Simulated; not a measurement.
Computed with an electronic-structure code on PBE0-D4/def2-TZVP structures; ΔE is electronic, products minus reactants. CCSD(T)/CBS is the MP2 limit (def2-TZVPP, def2-QZVPP) plus CCSD(T) − MP2 in def2-TZVPP, frozen cores. This one scheme is used for every species. Functionals use def2-TZVPP. HSE06 is defined as in plane-wave codes. For Ge outer-core shells are correlated without core-valence functions, which leaves a few kJ/mol of doubt a bond. Scalar relativity is left out up to krypton. One conformer a species, not always the lowest.

Consider the ligand exchange at a Ge–C bond: `F[SiH2][CH2][GeH3]` + `BS` → `B[S][GeH3]` + `C[SiH2]F`.

```
             level  ΔE (kJ/mol)  difference from CCSD(T)/CBS
       LDA (SPW92)        -47.4                         -0.7
          HSE06-D4        -52.5                         -5.8
          BHLYP-D4        -53.3                         -6.6
           ωB97X-V        -49.7                         -3.0
            B2PLYP        -52.1                         -5.4
              BLYP        -54.6                         -7.9
            r2SCAN        -53.6                         -6.9
              PBE0        -53.0                         -6.3
           r2SCAN0        -53.4                         -6.7
       HF/def2-SVP        -53.5                         -6.8
      MP2/def2-SVP        -46.0                          0.7
     CCSD/def2-SVP        -44.5                          2.2
  CCSD(T)/def2-SVP        -44.1                          2.6
CCSD(T)/def2-TZVPP        -46.1                          0.6
    MP2/def2-QZVPP        -48.7                         -2.0
    CCSD/CBS(def2)        -46.7                          0.0
       CCSD(T)/CBS        -46.7                            0
```

Question: What do rigid-rotor, harmonic-oscillator terms from PBE0-D4/def2-TZVP frequencies (298.15 K, 1 bar) make of the CCSD(T)/CBS value? (Best estimate.)

Answer: the program gave: ΔZPE = +4.9 kJ/mol, ΔH = -41.8 kJ/mol, ΔS = 4 J/(mol·K), ΔG = -43.1 kJ/mol. Modes under 50 cm⁻¹ make the entropy rough.

Largest T1 diagnostic among the species: 0.015.

In def2-TZVPP, CCSD(T) changes the Hartree–Fock value by +10.1 kJ/mol (the triples alone add +0.0 kJ/mol) and MP2 changes it by +7.9 kJ/mol. Leaving LDA and LC-ωPBE aside and taking each functional with its dispersion term where it has one, the values, not all of them listed here, spread over 5.2 kJ/mol, from B97M-V to ωB97M-V. LDA lies +5.7 kJ/mol from PBE without D4.

CCSD(T)/CBS has its own doubt, a few kJ/mol and more with outer-core shells, so smaller differences from it don't rank the levels.

Wall-clock times of runs on species here (5 to 11 atoms): PBE0-D4/def2-TZVPP single point (4 runs), 0.55 to 3.5 s each; CCSD(T)/def2-SVP single point (4 runs), 0.3 to 5.5 s each; B97M-V/def2-TZVPP single point (4 runs), 1.9 to 12 s each; wB97M-V/def2-TZVPP single point (4 runs), 2.1 to 15 s each; MP2/def2-QZVPP single point (3 runs), 11 to 21 s each; PBE0-D4/def2-TZVP vibrational analysis (4 runs), 8 s to 2.2 min each. They ran on 2 to 4 threads of AMD EPYC 7R13 or Arm Neoverse V1 (where recorded). Some hosts were shared with other jobs. The program was a development build.
